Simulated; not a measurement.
Species: tin monoxide triplet, SnO (charge 0, triplet). SMILES: [Sn]=[O]
Coordinates optimised at B3LYP-D3(BJ)/def2-TZVP:
```
Sn
O 1 2.0630
```
Charge 0, spin multiplicity 3.

Quantity: vertical singlet-triplet gap (E(singlet) - E(triplet); the singlet is one closed-shell determinant, which may describe it poorly; each state is the SCF solution reached for its spin; for the singlet the Hartree-Fock reference is unstable and T1 is 0.060), in kcal/mol. Conventions: valence correlation only, UHF/UKS for unpaired electrons, spin-orbit terms neglected. Frozen are the shells of the preceding noble gas and the d and f shells that filled before the atom's block. Past Kr the def2 sets carry scalar-relativistic core potentials. Basis-set limits of correlation are two-point, X^-3; Hartree-Fock from the larger set. [CCSD(T)-MP2]/basis is that difference in the basis named.

```
level                                                          program  vertical singlet-triplet gap (kcal/mol)
-------------------------------------------------------------  -------  ---------------------------------------
HF/def2-TZVPPD                                                 unnamed                               (withheld)
PBE/def2-TZVPD                                                 unnamed                               (withheld)
B3LYP/def2-TZVPD                                               unnamed                                    -39.2
BHLYP/def2-TZVPD                                               unnamed                               (withheld)
wB97M-V/def2-TZVPD                                             unnamed                                    -34.2
wB97X-V/def2-TZVPD                                             unnamed                                    -33.5
MP2/def2-SVPD                                                  unnamed                                    -63.0
RI-MP2/def2-TZVPPD                                             unnamed                                    -62.8
RI-MP2/def2-QZVPPD                                             unnamed                                    -63.4
SCS-MP2/def2-TZVPPD                                            unnamed                                    -56.1
CCSD/def2-QZVPPD                                               unnamed                               (withheld)
CCSD(T)/def2-TZVPPD                                            unnamed                                    -47.3
RI-MP2/CBS(def2-TZVPPD,def2-QZVPPD)+[CCSD(T)-MP2]/def2-SVPD    unnamed                               (withheld)
RI-MP2/CBS(def2-TZVPPD,def2-QZVPPD)+[CCSD(T)-MP2]/def2-TZVPPD  unnamed                                    -48.4
CCSD(T)/CBS(def2-TZVPPD,def2-QZVPPD)                           unnamed                                    -47.8
```

Question: What belongs in the gaps?

Answer: 
- HF/def2-TZVPPD, vertical singlet-triplet gap (kcal/mol): 16.4
- PBE/def2-TZVPD, vertical singlet-triplet gap (kcal/mol): -49.8
- BHLYP/def2-TZVPD, vertical singlet-triplet gap (kcal/mol): -20.7
- CCSD/def2-QZVPPD, vertical singlet-triplet gap (kcal/mol): -35.1
- RI-MP2/CBS(def2-TZVPPD,def2-QZVPPD)+[CCSD(T)-MP2]/def2-SVPD, vertical singlet-triplet gap (kcal/mol): -49.2
